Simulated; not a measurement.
PBE against PBE0 for TeF4, multiplicity 1. Each level is taken at its own relaxed geometries (where no basis is named, def2-TZVP with def2 ECPs; correlated levels with the program's default frozen cores; DFT functionals carry a dispersion term only where D3 is named).

The structure compared is the lowest at PBE0 among those that both levels reach and that pass the checks made (modes over 15 cm⁻¹, clear bonding, no singlet with degenerate open orbitals and, where defined, T1 under 0.022 for singlets or 0.03 for open shells and <S²> within 0.1 of the pure value). Its geometry at PBE0:

```xyz
5

Te    -0.0242    -0.0008     0.5813
F      0.8476     1.1570    -0.5600
F      1.5261    -1.0975     0.3681
F     -0.7978    -1.1551    -0.6323
F     -1.5517     1.0964     0.2431
```
Charge 0, spin multiplicity 1.

```
quantity                                 PBE   PBE0    MP2  PBE − PBE0
-------------------------------------  -----  -----  -----  ----------
shortest F–Te bond (Å)                 1.880  1.845  1.839      +0.035
longest F–Te bond (Å)                  1.947  1.911  1.907      +0.036
highest mode (cm⁻¹)                      646    703    714         -58
harmonic zero-point energy (kcal/mol)   4.98   5.44   5.54       -0.46
```

The ab initio and DFT runs are restricted. MP2 started from a stationary point reached with PBE0/def2-TZVP with def2 ECPs. Only some starts were tried; other isomers or loose complexes may lie lower. Modes are matched by rank, not by symmetry. 

PBE0 is itself an approximate functional, so these are differences between two approximations. Differences are taken before rounding.
Bonds are judged by distance (1.2 times the sum of covalent radii, 1.32 for bridging hydrogen, 1.5 where pieces are held stiffly; atoms across a flat four-ring of two O, N, S or halogen bridges, and doubly bridged s-block atoms, are not joined).
